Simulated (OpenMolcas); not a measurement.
W4+ in a ligand field

W4+ with 6 ligands (cyanide (C-bound)) in octahedral coordination (Oh) at 2.04 Å. A charge of +0.333 e stands 2.6 Å behind each ligand. Ligand basis ANO-RCC-VDZP.
```
W     0.0000    0.0000    0.0000
C     2.0400    0.0000    0.0000
N     3.2000    0.0000    0.0000
C     0.0000    2.0400    0.0000
N     0.0000    3.2000    0.0000
C    -2.0400    0.0000    0.0000
N    -3.2000    0.0000    0.0000
C     0.0000   -2.0400    0.0000
N     0.0000   -3.2000    0.0000
C     0.0000    0.0000    2.0400
N     0.0000    0.0000    3.2000
C     0.0000    0.0000   -2.0400
N     0.0000    0.0000   -3.2000
```

- Program: OpenMolcas
- Method: SS-CASPT2, IPEA 0.25 Eh, imaginary shift 0.1 Eh (the lowest 20 gerade and 18 ungerade orbitals frozen, chosen by energy and not by shell, so the metal 5p can be frozen and 4f correlated)
- Basis: ANO-RCC-VTZP [8s7p5d3f2g1h]
- Scalar Hamiltonian: DKH2, point nucleus
- Active space: 2 electrons in 5 orbitals (5d)
- State averaging: 2S+1 = 3 even, 10 roots; 2S+1 = 1 even, 15 roots
- Spin-orbit coupling: RASSI with atomic mean-field integrals over the reference wave functions

The lowest spin-free states (labels of O, the rotations of Oh), above the lowest:

| State | Degeneracy | E (cm-1) |
| --- | --- | --- |
| 3T1 | 3 | 0 |
| 2S+1 = 1 | 3 | 4100 |
| 1E | 2 | 4990 |
| 2S+1 = 1 | 1 | 11690 |
| 3T2 | 3 | 63520 |
| 2S+1 = 1 | 3 | 66930 |
| 3T1 | 3 | 68130 |
| 2S+1 = 1 | 3 | 69330 |
| 3A2 | 1 | 127430 |
| 1E | 2 | 131930 |
| 2S+1 = 1 | 1 | 137600 |

The lowest levels with spin-orbit coupling:

```csv
E (cm-1),Degeneracy,2S+1
0,2,3
16,3,3
2610,3,3
3010,1,3
5950,3,1
6850,2,1
13910,1,1
64170,1,3
64520,3,3
65340,3,3
65350,2,3
67950,3,1 (77 %)
68620,1,3
69050,3,3 (87 %)
70820,2,3
71260,3,3 (78 %)
71580,3,1 (83 %)
129320,3,3
133800,2,1
139480,1,1
```

Powder χT (cm3 K/mol): 0.0232 at 2 K, 0.0998 at 10 K, 0.152 at 50 K, 0.169 at 100 K, 0.198 at 200 K, 0.227 at 300 K. The effective moment at 300 K is 2.828 √(χT) = 1.35 μB.

The lowest level has 2S+1 = 3, for which the spin-only value is χT = S(S+1) / 2 = 1.000 cm3 K/mol (g = 2). The computed 0.227 at 300 K differs by -0.773, through orbital momentum, spin-orbit coupling and any other state in reach. With a threefold ground state the orbital momentum is unquenched, so the spin-only value is not expected to hold.

Roots that are degenerate in the reference are averaged as groups; the widest CASPT2 spread within a group is 620 cm-1 (the 3-fold group of multiplicity 1 near 66900 cm-1 above the lowest state of its run). Shifts and gaps below about the spread of the groups concerned are not significant. Over all roots computed the reference weight is 0.53 to 0.55; a low but even weight reflects the number of correlated electrons. An orbital triplet at a regular site is open to Jahn-Teller coupling, which can distort the site and quench the lowest spin-orbit gaps and is left out. The least metal-like active orbital is 69 % on the metal (Löwdin) and no ligand orbital is active, so the numbers are rough. Ligand-to-metal charge-transfer states are missing. With cyanide B can be far above the real value. With no ligand orbital active B as a rule stays too high, so bands that hang on it stand too high and its fall with covalency is understated. With one d shell and no ligand orbital active, 10Dq can be off by a tenth or more. No π* orbital is active, which lowers the field, and the bond length is a model value, so 10Dq can be off either way by tens of per cent, and charge-transfer states below the high d-d states are missing. No measured value stands beside these numbers; the geometry is a model, was not optimised and need not be the one that this ion takes.

A state without a sure symmetry label is named by its multiplicity alone.

Cost: the OpenMolcas run behind this (13 atoms in its input) took 16 min of wall time on one thread of Intel Xeon 6975P-C (Granite Rapids). The command was `OMP_NUM_THREADS=1 MOLCAS_MEM=3686 MOLCAS_PROJECT=a pymolcas a.inp > a.log`. The host was shared with other jobs, which can slow a run.
